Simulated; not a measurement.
Results of a calculation; reference values are marked as such.
Excited configurations of neutral actinium: one electron is placed in a higher orbital outside [Rn] 7s2. The ground configuration is [Rn] 6d1 7s2. Level of theory: Dirac Kohn-Sham, PBE, spin-unpolarised, spherical densities, finite nucleus; open shells fill j = l - 1/2 first; Fermi nuclear charge, rms radius 5.6697 fm (a radial shooting solver on a logarithmic mesh with Libxc functionals). Excitation = E - E(ground); binding = E(ion) - E, where the ion is the core of charge +1; n* = 1/sqrt(2 binding) in atomic units, and the quantum defect is n - n*.

outer orbital  excitation (eV)  binding (eV)     n*  <r> (bohr)
6f5/2                    4.398         0.941  3.802       16.45
7p1/2                    1.171         4.169  1.807       5.310
7d3/2                    3.826         1.513  2.998       11.39
7f5/2                    4.670         0.670  4.508       27.58

The Delta-SCF ionisation energy is 5.339 eV (NIST Atomic Spectra Database: 5.380 eV, measured). Self-interaction in the functional shifts the binding energies and quantum defects, so they are the method's values and not measured ones. Spin polarisation and multiplet splitting are left out, so open shells lie too high by an amount that depends on their filling.

Beside tabulated values, note that spin-unpolarised runs miss the spin-polarisation part of the exchange energy of open shells.

Time and hardware: 6 timed runs behind this took 0.1 to 0.15 s of wall time each (median 0.11 s), on one thread (processor not recorded).
